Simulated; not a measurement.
Geometry (Å), basis def2-TZVPP:
```xyz
4

Ta     0.01878    -0.03175    -0.09651
O     -1.40466    -1.07952     0.11257
O     -0.42964     1.61973    -0.58565
F      1.47817    -0.22268     1.20331
```

Output of a run of the program:

```
Functional definition: HF
integrals: 0.09 GiB planned
458 factors; integrals over basis functions are off by at most 1.6e0 eV
412 factors; integrals over basis functions are off by at most 5.0e0 eV
mean field: 0.37 GiB planned
mean field evaluation 1: about -8314.5843 eV, gradient 4.3e1 eV
mean field evaluation 2: about -8309.6478 eV, gradient 6.2e1 eV
mean field evaluation 4: about -8323.0536 eV, gradient 1.6e0 eV
mean field evaluation 8: about -8323.1275 eV, gradient 2.4e-1 eV
mean field evaluation 16: about -8318.8733 eV, gradient 3.4e0 eV
mean field -8323.13194871 eV, -305.8694574938 hartree, gradient 2.5e-6 eV, S^2 0.777682; 0 other end points of the search recorded, 0 dependent functions left out
7 core orbitals not correlated
reference -8323.13194871 eV, -305.8694574938 hartree; 13, 12 occupied and 129, 130 virtual orbitals, 412 factors
second order -24.98355058 eV of doubles, -0.00000000 eV of singles
Total energy: -8348.11549930 eV, -306.7875860433 hartree
```

Question: Write an input that produces this run.

Answer: One answer among several that fit: 
Input:
```yaml
crystal:
  periodic: [false, false, false]
  atoms:
    - {symbol: Ta, position_ang: [0.01877785, -0.03174698, -0.09650922]}
    - {symbol: O, position_ang: [-1.40465735, -1.07952295, 0.11257024]}
    - {symbol: O, position_ang: [-0.42963557, 1.61973301, -0.58564700]}
    - {symbol: F, position_ang: [1.47817337, -0.22268347, 1.20330967]}
basis:
  gaussian:
    orbitals: def2-TZVPP
    fitting: {mean_field: def2-universal-jkfit, correlation: def2-TZVPP-RIFIT.json}
total_charge: -1
magnetization: {spin_polarized: true, initial_magnetization: 1}
correlation: {method: mp2, electrons: outside_noble_gas}
```
A basis named .json is the Basis Set Exchange file of that set.
